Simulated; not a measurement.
Removal energies from the einsteinium ion Es11+, [Hg] 5f5 6p3, by Delta-SCF beside the eigenvalue of the level emptied. Calculated with a radial shooting solver on a logarithmic mesh with Libxc functionals: scalar-relativistic Kohn-Sham, LDA (Slater exchange, Perdew-Wang correlation), spin-polarised, spherical densities, finite nucleus; Fermi nuclear charge, rms radius of each element as measured or else 0.836 A^(1/3) + 0.57 fm. Open shells are filled with parallel spins first.

| removed from | final configuration | Delta-SCF (eV) | -eigenvalue (eV) |
|---|---|---|---|
| 6p | [Hg] 5f5 6p2 | 191.57 | 183.36 |
| 5f | [Hg] 5f4 6p3 | 196.00 | 184.55 |
| 6s | [Xe] 4f14 5d10 5f5 6s1 6p3 | 231.40 | 222.53 |
| 5d | [Xe] 4f14 5d9 5f5 6s2 6p3 | 328.77 | 316.08 |

Time and hardware: 5 timed runs behind this took 0.23 to 0.24 s of wall time each (median 0.24 s), on one thread (processor not recorded).
